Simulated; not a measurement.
Consider the ligand exchange at the Sn–S bond: `C[O][SnH]([Cl])[S]C` + CH₃NH₂ → `C[NH][SnH]([Cl])[O]C` + CH₃SH.

Isolated molecules relaxed with PBE0-D4/def2-TZVP; ΔE leaves out vibrations. CCSD(T)/CBS is the MP2 limit (def2-TZVPP, def2-QZVPP) plus CCSD(T) − MP2 in def2-TZVPP, frozen cores. This one scheme is used for every species. DFT in def2-TZVPP. B3LYP here is the variant with VWN-RPA as its local correlation; programs differ in this. Elements past krypton have def2 core potentials. For Sn outer-core shells are correlated without core-valence functions, which leaves a few kJ/mol of doubt a bond. Each species was taken in one conformer, which may not be the lowest.

| level | ΔE (kJ/mol) |
| --- | --- |
| PBE-D4 | 70.0 |
| PBE0-D4 | 69.7 |
| B3LYP-D4 | 66.7 |
| r2SCAN | 67.4 |
| B3LYP | 64.2 |
| HF/def2-TZVPP | 60.8 |
| SCS-MP2/def2-TZVPP | 57.9 |
| CCSD/def2-TZVPP | 56.8 |

Problem. What does CCSD(T)/CBS give? (An estimate is asked.)

Solution. The program gave: +62.5 kJ/mol. The listed levels differ from it by 7.5, 7.2, 4.2, 4.9, 1.7, -1.7, -4.6, -5.7 kJ/mol.

Largest T1 diagnostic among the species: 0.013.

CCSD(T)/CBS has its own doubt, a few kJ/mol and more with outer-core shells, so smaller differences from it don't rank the levels.

Wall times of runs on species here: PBE0-D4/def2-TZVP relaxation (4 runs), 2.7 to 43 s each. They ran on 2 to 4 threads of AMD EPYC 7R13 or Intel Xeon 6975P-C (where recorded), plus one NVIDIA H100 GPU for 2 of the runs. Some shared hosts and GPUs; development build.
